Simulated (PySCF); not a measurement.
Cards and structures have been mixed up. Pair them.

Structures:
1. `C1=COCC1`
2. `CC[O][InH2]`
3. `O[SiH]1OCCCO1`

Card P (geometry PBE0-D3(BJ)/def2-SVP):
- Rotational constants A, B, C: 8.158, 7.844, 4.211 GHz
- Static isotropic polarisability (B3LYP/def2-SVPD): 49.8 au
- Lowest singlet excitation (TDDFT B3LYP/def2-SVPD): 5.44 eV (228 nm, f = 0.007)
- Point group: Cs
- Strongest line among the 10 lowest singlet transitions (TDDFT B3LYP/def2-SVPD): S2 at 6.04 eV (205 nm, f = 0.135)
- HOMO energy (B3LYP/def2-SVPD): -5.91 eV
- 13C chemical shifts (computed TMS as zero) by class (GIAO B97-2/pcSseg-2): 155.0 (1 C), 102.0 (1 C), 72.5 (1 C), 33.3 (1 C) ppm

Card Q (geometry PBE0-D3(BJ)/def2-SVP):
- Rotational constants A, B, C: 11.312, 1.906, 1.665 GHz
- Static isotropic polarisability (B3LYP/def2-SVPD): 69.6 au
- 13C chemical shifts (computed TMS as zero) by class (GIAO KT2/pcSseg-1 (def2-TZVP on In)): 71.7 (1 C), 28.8 (1 C) ppm
- Vertical ionisation energy (ΔSCF B3LYP/def2-SVPD): 9.40 eV
- Strongest line among the 10 lowest singlet transitions (TDDFT B3LYP/def2-SVPD): S5 at 5.84 eV (212 nm, f = 0.117)
- Dipole moment (B3LYP/def2-SVPD): 1.58 D
- Isotropic shieldings of nuclei other than C and H, by class (GIAO KT2/pcSseg-1 (def2-TZVP on In)): 93 (1 O) ppm

Card R (geometry PBE0-D3(BJ)/def2-SVP):
- Rotational constants A, B, C: 3.849, 1.947, 1.478 GHz
- Static isotropic polarisability (B3LYP/def2-SVPD): 68.5 au
- Lowest triplet excitation (Tamm–Dancoff) (TDA B3LYP/def2-SVPD): 7.16 eV
- Strongest line among the 10 lowest singlet transitions (TDDFT B3LYP/def2-SVPD): S4 at 7.43 eV (167 nm, f = 0.107)
- HOMO energy (B3LYP/def2-SVPD): -8.00 eV
- Vertical ionisation energy (ΔSCF B3LYP/def2-SVPD): 10.12 eV
- 13C chemical shifts (computed TMS as zero) by class (GIAO PBE0/pcSseg-1): 66.3 (2 C), 34.6 (1 C) ppm

Species are written as SMILES; each is one conformer at its optimised geometry, gas phase (atoms past krypton carry core potentials, spin–orbit coupling is left out). Electronic properties by PySCF. NMR classes are plain means over equivalent atoms (diastereotopic ones count apart unless rotation or inversion swaps them), as if these changed places fast.

**Question.** Which card belongs to which structure?

**Answer.** P = 1, Q = 2, R = 3. What ties each card to its structure:
- 1 (card P), C4H6O, monoisotopic mass 70.0 u, 5 heavy atoms: 4 C in 4 classes; the least shielded carbon (155.0 ppm) is a vinylic carbon bearing oxygen; an asymmetric top with C = 4.211 GHz, the highest such constant on the cards; polarisability 49.8 au for 38 electrons, the smallest shown.
- 2 (card Q), C2H7InO, monoisotopic mass 162.0 u, 4 heavy atoms: 2 C in 2 classes; the least shielded carbon (71.7 ppm) is a carbon bonded to C, O and 2 H; an asymmetric top with C = 1.665 GHz; polarisability 69.6 au for 76 electrons, the largest shown; dipole 1.58 D.
- 3 (card R), C3H8O3Si, monoisotopic mass 120.0 u, 7 heavy atoms: 3 C in 2 classes; the least shielded carbon (66.3 ppm) is an sp3 carbon bound to oxygen; an asymmetric top with C = 1.478 GHz, the lowest such constant on the cards; polarisability 68.5 au for 64 electrons.

Wall time of the runs: KT2/pcSseg-1 In:def2-TZVP NMR shielding (11 atoms), 12 s; B97-2/pcSseg-2 NMR shielding (11 atoms), 22 s; PBE0-D3(BJ)/def2-SVP geometry optimisation (3 runs, 11 to 15 atoms), 18 s to 2 min each; PBE0/pcSseg-1 NMR shielding (15 atoms), 31 s; TDDFT B3LYP/def2-SVPD (3 runs, 11 to 15 atoms), 20 s to 7.2 min each. They ran on one thread of Arm Neoverse N1 (where recorded). Each time covers all that its run computed. Some hosts were shared with other jobs.
